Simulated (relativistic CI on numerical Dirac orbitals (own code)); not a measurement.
**Slater and spin-orbit integrals, U XLI**

Method of calculation: Dirac-Coulomb-Breit CI, KLI orbitals optimised for each configuration, a model potential for QED, unscaled Slater integrals (own radial code, finite nucleus).

Slater integrals F^k, G^k are unscaled and averaged over j, outside the closed core [Ar] 3d10 4p6 4d10; ζ comes from projecting the Hamiltonian with its Breit term on Σ l·s of the shell.

- 4s2 4f6: F^2(4f,4f) = 339030, F^4(4f,4f) = 221700, F^6(4f,4f) = 162360, ζ(4f) = 31195 cm⁻¹; <r>(4f) = 0.3116, <r^2>(4f) = 0.1108 (bohr units).
- 4s2 4f5 5s: F^2(4f,4f) = 341520, F^4(4f,4f) = 223430, F^6(4f,4f) = 163670, ζ(4f) = 31722, G^3(4f,5s) = 44922 cm⁻¹; <r>(4f) = 0.3097, <r^2>(4f) = 0.1094, <r>(5s) = 0.5584, <r^2>(5s) = 0.348 (bohr units).
- 4s2 4f5 5p: F^2(4f,4f) = 341700, F^4(4f,4f) = 223560, F^6(4f,4f) = 163760, ζ(4f) = 31776, F^2(4f,5p) = 137790, G^2(4f,5p) = 39415, G^4(4f,5p) = 38175, ζ(5p) = 508900 cm⁻¹; <r>(4f) = 0.3096, <r^2>(4f) = 0.1093, <r>(5p) = 0.5918, <r^2>(5p) = 0.3927 (bohr units).

Averages of the first 5 configurations, taken without configuration mixing, which lowers the lowest level and can move excited configurations by several eV; other configurations of the list can lie among them:

```tsv
Configuration	Parity	States	Average energy above the lowest level (eV)
4s2 4f6	even	3003	60.3
4s2 4f5 5s	odd	4004	381.1
4s2 4f5 5p	even	12012	517.2
4s 4f7	odd	6864	1126.1
4s2 4f5 6s	odd	4004	944.8
```

The calculation behind this took 1 s of wall time on one thread (processor not recorded).
